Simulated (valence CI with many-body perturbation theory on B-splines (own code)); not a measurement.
# Questions on Db⁷³⁺

Method: configuration interaction combined with many-body perturbation theory (CI+MBPT): four valence electrons over a frozen Dirac-Fock core [Ar] 3d10, radial functions for each j: 9 s, 9 p, 8 d, 6 f, 3 g, 1 h, with the one-electron correlation potential Σ1 (screened to all orders), the two-electron term Σ2, the three-electron term Σ3, Breit, model QED; selected single and double excitations, second order for the rest, scaled by the run's own slope (own B-spline code, finite nucleus).

No measured spectrum was set against this ion. As an estimate, large intervals hold to a few tenths of a per cent, small ones and those within an open d or f shell to about a per cent.

Levels are named by their leading jj configuration (3d3/2^4 stands for four electrons in 3d with j = 3/2), which in mixed levels can hold well under half, so a name can repeat and another be missing.

Rates and lifetimes use the calculated energies. Strong lines usually hold to 10 to 20 %, long lifetimes can be off by a factor of two.

Q: What is the ground level?

A: (4s^2 4p1/2^2) J=0, composition 68 % 4s²4p² ³P + 32 % 4s²4p² ¹S.

Q: Name the longest-lived excited levels whose lifetime is computed, and their main decay.

A: (4s^2 4p1/2 4p3/2) J=2 at 47.96 Ry lives 3.48 ns, mostly by E2 to (4s^2 4p1/2^2) J=0; (4s^2 4p1/2 4p3/2) J=1 at 47.48 Ry lives 660 ps, mostly by M1 to (4s^2 4p1/2^2) J=0.

Q: What are the static dipole polarisabilities of the lowest levels?

A: (4s^2 4p1/2^2) J=0 0.00315 bohr³, of which the core gives 0.000368.

Q: What is the ionisation energy?

A: 6280.8 eV; NIST lists 6280 ± 90 eV (theoretical).

Q: Where does the other parity begin?

A: At (4s 4p1/2^2 4p3/2) J=2, 61.37 Ry.

Q: How well does LS coupling describe the low levels?

A: Among the lowest 20 levels the leading LS term, summed over configurations, holds 54 % on average. For single configurations the figures are 53 % in LS and 99 % in jj coupling. Terms mix most in the J = 2 level at 92.15 Ry, where the leading one holds 26 %.

Run time: the calculation behind this needed 46 s of wall time on one thread of Arm Neoverse V1. The host was shared with other jobs, which can slow a run.
